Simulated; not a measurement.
**Nudged elastic band run: BBrFH₃Si**

Input:

```yaml
crystal:
  periodic: [false, false, false]
  atoms:
    - { symbol: F, position_ang: [-0.861391, -1.658807, 1.10468] }
    - { symbol: B, position_ang: [-0.710839, -0.89093, 0.045759] }
    - { symbol: Si, position_ang: [0.600539, 0.661015, 0.056776] }
    - { symbol: Br, position_ang: [-1.777122, -1.312357, -1.489723] }
    - { symbol: H, position_ang: [0.571429, 1.407266, -1.234345] }
    - { symbol: H, position_ang: [0.257478, 1.592108, 1.177078] }
    - { symbol: H, position_ang: [1.981207, 0.133804, 0.294076] }
basis:
  gaussian: { orbitals: def2-SVP }
hamiltonian:
  xc: pbe0
  dispersion: d4
neb:
  order_check: false
  images: 5
  f_tol: 0.03
  max_iterations: 60
  final_atoms:
    - { symbol: F, position_ang: [-0.91221435, -1.67857291, 1.12035838] }
    - { symbol: B, position_ang: [-0.71214516, -0.89254729, 0.08538544] }
    - { symbol: Si, position_ang: [0.61448989, 0.64453716, 0.07947848] }
    - { symbol: Br, position_ang: [-1.74807741, -1.24607824, -1.49218412] }
    - { symbol: H, position_ang: [-0.12304554, 1.91458117, -0.20152168] }
    - { symbol: H, position_ang: [1.60465958, 0.42079941, -1.01840053] }
    - { symbol: H, position_ang: [1.33763399, 0.7693797, 1.38118503] }
  initial_path:
    images:
      - { positions_ang: [[-0.861391, -1.658807, 1.10468], [-0.710839, -0.89093, 0.045759], [0.600539, 0.661015, 0.056776], [-1.777122, -1.312357, -1.489723], [0.571429, 1.407266, -1.234345], [0.257478, 1.592108, 1.177078], [1.981207, 0.133804, 0.294076]] }
      - { positions_ang: [[-0.86803841, -1.59051138, 1.1139271], [-0.66315853, -0.81623758, 0.00552041], [0.67101674, 0.66488005, 0.03363722], [-1.66509933, -1.21127048, -1.59064249], [0.22640135, 1.15045338, -1.05660476], [0.33080542, 1.63609363, 1.11000395], [2.02937377, 0.09869139, 0.33845958]] }
      - { positions_ang: [[-0.87468582, -1.52221576, 1.12317419], [-0.61547807, -0.74154516, -0.03471818], [0.74149449, 0.6687451, 0.01049844], [-1.55307667, -1.11018396, -1.69156198], [-0.1186263, 0.89364075, -0.87886452], [0.40413283, 1.68007926, 1.0429299], [2.07754054, 0.06357877, 0.38284315]] }
      - { positions_ang: [[-0.88133323, -1.45392015, 1.13242129], [-0.5677976, -0.66685274, -0.07495677], [0.81197223, 0.67261015, -0.01264034], [-1.441054, -1.00909745, -1.79248147], [-0.46365395, 0.63682813, -0.70112428], [0.47746025, 1.7240649, 0.97585585], [2.12570731, 0.02846616, 0.42722673]] }
      - { positions_ang: [[-0.89162694, -1.5288044, 1.12840032], [-0.61591346, -0.74208426, -0.02150937], [0.74614478, 0.66325249, 0.01806593], [-1.54339514, -1.08809105, -1.69238235], [-0.35011782, 1.06274581, -0.53459008], [0.85319336, 1.28964307, 0.31110372], [1.8630162, 0.27543734, 0.74521283]] }
      - { positions_ang: [[-0.90192064, -1.60368866, 1.12437935], [-0.66402931, -0.81731577, 0.03193804], [0.68031734, 0.65389482, 0.04877221], [-1.64573628, -1.16708464, -1.59228323], [-0.23658168, 1.48866349, -0.36805588], [1.22892647, 0.85522124, -0.35364841], [1.6003251, 0.52240852, 1.06319893]] }
      - { positions_ang: [[-0.91221435, -1.67857291, 1.12035838], [-0.71214516, -0.89254729, 0.08538544], [0.61448989, 0.64453716, 0.07947848], [-1.74807741, -1.24607824, -1.49218412], [-0.12304554, 1.91458117, -0.20152168], [1.60465958, 0.42079941, -1.01840053], [1.33763399, 0.7693797, 1.38118503]] }
```

Launched with:

```bash
$ dft run input.yaml --threads 2 --pin off --max-ram 3072MiB --backend cpu --events-out ev --progress --plain --runs-dir out
```

Output, in part (warnings, iteration lines):

```
NEB end point (image 0): max|allowed force component| = 5.301e-3 eV/Å (the criterion of neb.relax_end_points is 1.000e-2)
NEB end point (image 6): max|allowed force component| = 1.015e-2 eV/Å (the criterion of neb.relax_end_points is 1.000e-2)
NEB iter   1: max|band force component| = 9.956e1 eV/Å  barrier→ = 29.2124 eV  barrier← = 29.2232 eV  Δτ_max = 0.1933 Å  (178 SCF iters)
NEB iter   2: max|band force component| = 7.742e1 eV/Å  barrier→ = 22.8053 eV  barrier← = 22.8162 eV  Δτ_max = 0.1969 Å  (159 SCF iters)
NEB iter   3: max|band force component| = 3.212e1 eV/Å  barrier→ = 11.9421 eV  barrier← = 11.9529 eV  Δτ_max = 0.1952 Å  (166 SCF iters)
NEB iter   4: max|band force component| = 1.495e1 eV/Å  barrier→ = 7.9350 eV  barrier← = 7.9459 eV  Δτ_max = 0.1958 Å  (163 SCF iters)
NEB iter   5: max|band force component| = 7.598e0 eV/Å  barrier→ = 5.3403 eV  barrier← = 5.3511 eV  Δτ_max = 0.1864 Å  (155 SCF iters)
NEB iter   6: max|band force component| = 5.648e0 eV/Å  barrier→ = 4.1827 eV  barrier← = 4.1935 eV  Δτ_max = 0.2000 Å  (149 SCF iters)
NEB iter   7: max|band force component| = 2.969e0 eV/Å  barrier→ = 3.4838 eV  barrier← = 3.4946 eV  Δτ_max = 0.1668 Å  (152 SCF iters)
NEB iter   8: max|band force component| = 1.889e0 eV/Å  barrier→ = 3.1277 eV  barrier← = 3.1385 eV  Δτ_max = 0.1460 Å  (144 SCF iters)
NEB iter   9: max|band force component| = 4.995e0 eV/Å  barrier→ = 3.2593 eV  barrier← = 3.2701 eV  Δτ_max = 0.0699 Å  (145 SCF iters)
NEB iter  10: max|band force component| = 1.453e0 eV/Å  barrier→ = 3.1555 eV  barrier← = 3.1663 eV  Δτ_max = 0.1462 Å  (146 SCF iters)
NEB iter  11: max|band force component| = 6.004e-1 eV/Å  barrier→ = 3.2685 eV  barrier← = 3.2794 eV  Δτ_max = 0.0984 Å  (147 SCF iters)
NEB iter  12: max|band force component| = 9.425e-1 eV/Å  barrier→ = 3.3547 eV  barrier← = 3.3655 eV  Δτ_max = 0.0316 Å  (146 SCF iters)
NEB iter  13: max|band force component| = 1.579e0 eV/Å  barrier→ = 3.3304 eV  barrier← = 3.3412 eV  CI = image 3  Δτ_max = 0.0498 Å  (143 SCF iters)
NEB iter  14: max|band force component| = 1.618e0 eV/Å  barrier→ = 3.3408 eV  barrier← = 3.3517 eV  CI = image 3  Δτ_max = 0.0988 Å  (143 SCF iters)
NEB iter  15: max|band force component| = 1.615e0 eV/Å  barrier→ = 3.6770 eV  barrier← = 3.6878 eV  CI = image 3  Δτ_max = 0.1706 Å  (149 SCF iters)
NEB iter  16: max|band force component| = 1.935e0 eV/Å  barrier→ = 3.8522 eV  barrier← = 3.8630 eV  CI = image 3  Δτ_max = 0.0879 Å  (157 SCF iters)
NEB iter  17: max|band force component| = 9.916e-1 eV/Å  barrier→ = 3.9961 eV  barrier← = 4.0070 eV  CI = image 3  Δτ_max = 0.1635 Å  (153 SCF iters)
NEB iter  18: max|band force component| = 1.071e0 eV/Å  barrier→ = 3.9711 eV  barrier← = 3.9819 eV  CI = image 3  Δτ_max = 0.0808 Å  (162 SCF iters)
NEB iter  19: max|band force component| = 3.462e-1 eV/Å  barrier→ = 3.9959 eV  barrier← = 4.0067 eV  CI = image 3  Δτ_max = 0.0733 Å  (154 SCF iters)
NEB iter  20: max|band force component| = 3.122e-1 eV/Å  barrier→ = 3.9909 eV  barrier← = 4.0017 eV  CI = image 3  Δτ_max = 0.1618 Å  (150 SCF iters)
NEB iter  21: max|band force component| = 5.035e-1 eV/Å  barrier→ = 3.9702 eV  barrier← = 3.9810 eV  CI = image 3  Δτ_max = 0.0813 Å  (148 SCF iters)
NEB iter  22: max|band force component| = 2.790e-1 eV/Å  barrier→ = 3.9612 eV  barrier← = 3.9720 eV  CI = image 3  Δτ_max = 0.0996 Å  (147 SCF iters)
NEB iter  23: max|band force component| = 3.585e-1 eV/Å  barrier→ = 3.9470 eV  barrier← = 3.9578 eV  CI = image 3  Δτ_max = 0.1145 Å  (149 SCF iters)
NEB iter  24: max|band force component| = 4.333e-1 eV/Å  barrier→ = 3.9281 eV  barrier← = 3.9389 eV  CI = image 3  Δτ_max = 0.1118 Å  (143 SCF iters)
NEB iter  25: max|band force component| = 5.355e-1 eV/Å  barrier→ = 3.9073 eV  barrier← = 3.9181 eV  CI = image 3  Δτ_max = 0.1493 Å  (147 SCF iters)
NEB iter  26: max|band force component| = 6.402e-1 eV/Å  barrier→ = 3.8753 eV  barrier← = 3.8861 eV  CI = image 3  Δτ_max = 0.0769 Å  (149 SCF iters)
NEB iter  27: max|band force component| = 6.358e-1 eV/Å  barrier→ = 3.8502 eV  barrier← = 3.8610 eV  CI = image 3  Δτ_max = 0.1627 Å  (148 SCF iters)
NEB iter  28: max|band force component| = 9.203e-1 eV/Å  barrier→ = 3.7921 eV  barrier← = 3.8029 eV  CI = image 3  Δτ_max = 0.1996 Å  (148 SCF iters)
NEB iter  29: max|band force component| = 1.037e0 eV/Å  barrier→ = 3.6947 eV  barrier← = 3.7055 eV  CI = image 3  Δτ_max = 0.1442 Å  (145 SCF iters)
NEB iter  30: max|band force component| = 1.096e0 eV/Å  barrier→ = 3.6296 eV  barrier← = 3.6404 eV  CI = image 3  Δτ_max = 0.0492 Å  (147 SCF iters)
NEB iter  31: max|band force component| = 7.934e-1 eV/Å  barrier→ = 3.5673 eV  barrier← = 3.5782 eV  CI = image 3  Δτ_max = 0.0455 Å  (150 SCF iters)
NEB iter  32: max|band force component| = 5.308e-1 eV/Å  barrier→ = 3.5288 eV  barrier← = 3.5396 eV  CI = image 3  Δτ_max = 0.0476 Å  (149 SCF iters)
NEB iter  33: max|band force component| = 4.392e-1 eV/Å  barrier→ = 3.5078 eV  barrier← = 3.5187 eV  CI = image 3  Δτ_max = 0.0656 Å  (146 SCF iters)
NEB iter  34: max|band force component| = 3.463e-1 eV/Å  barrier→ = 3.4901 eV  barrier← = 3.5010 eV  CI = image 3  Δτ_max = 0.0598 Å  (141 SCF iters)
NEB iter  35: max|band force component| = 3.004e-1 eV/Å  barrier→ = 3.4703 eV  barrier← = 3.4811 eV  CI = image 3  Δτ_max = 0.0656 Å  (149 SCF iters)
NEB iter  36: max|band force component| = 2.731e-1 eV/Å  barrier→ = 3.4502 eV  barrier← = 3.4610 eV  CI = image 3  Δτ_max = 0.1750 Å  (146 SCF iters)
NEB iter  37: max|band force component| = 2.630e-1 eV/Å  barrier→ = 3.4218 eV  barrier← = 3.4326 eV  CI = image 3  Δτ_max = 0.1428 Å  (145 SCF iters)
NEB iter  38: max|band force component| = 4.501e-1 eV/Å  barrier→ = 3.3529 eV  barrier← = 3.3637 eV  CI = image 3  Δτ_max = 0.0717 Å  (143 SCF iters)
NEB iter  39: max|band force component| = 5.737e-1 eV/Å  barrier→ = 3.2988 eV  barrier← = 3.3096 eV  CI = image 3  Δτ_max = 0.1439 Å  (143 SCF iters)
NEB iter  40: max|band force component| = 6.092e-1 eV/Å  barrier→ = 3.1815 eV  barrier← = 3.1923 eV  CI = image 3  Δτ_max = 0.1421 Å  (144 SCF iters)
NEB iter  41: max|band force component| = 6.316e-1 eV/Å  barrier→ = 3.1423 eV  barrier← = 3.1531 eV  CI = image 3  Δτ_max = 0.1445 Å  (143 SCF iters)
NEB iter  42: max|band force component| = 1.260e0 eV/Å  barrier→ = 3.1189 eV  barrier← = 3.1297 eV  CI = image 3  Δτ_max = 0.0724 Å  (144 SCF iters)
NEB iter  43: max|band force component| = 1.122e0 eV/Å  barrier→ = 3.0838 eV  barrier← = 3.0946 eV  CI = image 3  Δτ_max = 0.1506 Å  (147 SCF iters)
NEB iter  44: max|band force component| = 1.509e0 eV/Å  barrier→ = 3.0283 eV  barrier← = 3.0391 eV  CI = image 3  Δτ_max = 0.0717 Å  (152 SCF iters)
NEB iter  45: max|band force component| = 1.237e0 eV/Å  barrier→ = 3.0098 eV  barrier← = 3.0206 eV  CI = image 3  Δτ_max = 0.0718 Å  (148 SCF iters)
NEB iter  46: max|band force component| = 1.101e0 eV/Å  barrier→ = 3.0000 eV  barrier← = 3.0108 eV  CI = image 3  Δτ_max = 0.0715 Å  (147 SCF iters)
NEB iter  47: max|band force component| = 1.076e0 eV/Å  barrier→ = 2.9906 eV  barrier← = 3.0014 eV  CI = image 3  Δτ_max = 0.0718 Å  (146 SCF iters)
NEB iter  48: max|band force component| = 9.325e-1 eV/Å  barrier→ = 2.9696 eV  barrier← = 2.9804 eV  CI = image 3  Δτ_max = 0.1448 Å  (146 SCF iters)
NEB iter  49: max|band force component| = 8.220e-1 eV/Å  barrier→ = 2.9460 eV  barrier← = 2.9568 eV  CI = image 3  Δτ_max = 0.1441 Å  (145 SCF iters)
NEB iter  50: max|band force component| = 1.154e0 eV/Å  barrier→ = 2.9927 eV  barrier← = 3.0035 eV  CI = image 3  Δτ_max = 0.0722 Å  (143 SCF iters)
NEB iter  51: max|band force component| = 1.249e0 eV/Å  barrier→ = 2.9913 eV  barrier← = 3.0021 eV  CI = image 3  Δτ_max = 0.1423 Å  (147 SCF iters)
NEB iter  52: max|band force component| = 7.122e-1 eV/Å  barrier→ = 2.9283 eV  barrier← = 2.9391 eV  CI = image 3  Δτ_max = 0.1938 Å  (144 SCF iters)
NEB iter  53: max|band force component| = 7.183e-1 eV/Å  barrier→ = 2.8969 eV  barrier← = 2.9077 eV  CI = image 3  Δτ_max = 0.0997 Å  (145 SCF iters)
NEB iter  54: max|band force component| = 6.714e-1 eV/Å  barrier→ = 2.8922 eV  barrier← = 2.9031 eV  CI = image 3  Δτ_max = 0.0999 Å  (141 SCF iters)
NEB iter  55: max|band force component| = 3.018e-1 eV/Å  barrier→ = 2.8948 eV  barrier← = 2.9056 eV  CI = image 3  Δτ_max = 0.0989 Å  (145 SCF iters)
NEB iter  56: max|band force component| = 4.991e-1 eV/Å  barrier→ = 2.8919 eV  barrier← = 2.9027 eV  CI = image 3  Δτ_max = 0.0498 Å  (147 SCF iters)
NEB iter  57: max|band force component| = 3.107e-1 eV/Å  barrier→ = 2.8914 eV  barrier← = 2.9022 eV  CI = image 3  Δτ_max = 0.0496 Å  (148 SCF iters)
NEB iter  58: max|band force component| = 2.871e-1 eV/Å  barrier→ = 2.8913 eV  barrier← = 2.9021 eV  CI = image 3  Δτ_max = 0.0499 Å  (143 SCF iters)
NEB iter  59: max|band force component| = 2.975e-1 eV/Å  barrier→ = 2.8912 eV  barrier← = 2.9021 eV  CI = image 3  Δτ_max = 0.0497 Å  (137 SCF iters)
NEB iter  60: max|band force component| = 2.815e-1 eV/Å  barrier→ = 2.8912 eV  barrier← = 2.9020 eV  CI = image 3  Δτ_max = 0.0999 Å  (133 SCF iters)
Error: NEB band did not converge after 60 iterations: max|band force component| = 2.82e-1 eV/Å (threshold 3.0e-2); raise `neb.max_iterations` in a new run, which can start from the last band evaluated (`neb.initial_path`, with `crystal.atoms` and `neb.final_atoms` set to its first and last images), …
```

It did not converge within its limit. The band didn't meet its force threshold, so its energies are provisional: the largest band force was still 0.28 eV/Å, and over the last iterations the top stayed at 2.89 eV. Neighbouring images lie up to 2.6 Å apart, so the band is torn or far too coarse.

Final band:

| image | path coordinate (Å) | energy (kcal/mol) |
| --- | --- | --- |
| 0 | 0.00 | 0.0 |
| 1 | 2.61 | 31.6 |
| 2 | 5.21 | 15.8 |
| 3 | 7.82 | 66.7 |
| 4 | 9.03 | 58.5 |
| 5 | 10.29 | 20.7 |
| 6 | 11.55 | -0.2 |

The run took 8.7 min on 2 threads of Arm Neoverse V2 (shared host), peak memory 0.2 GiB.
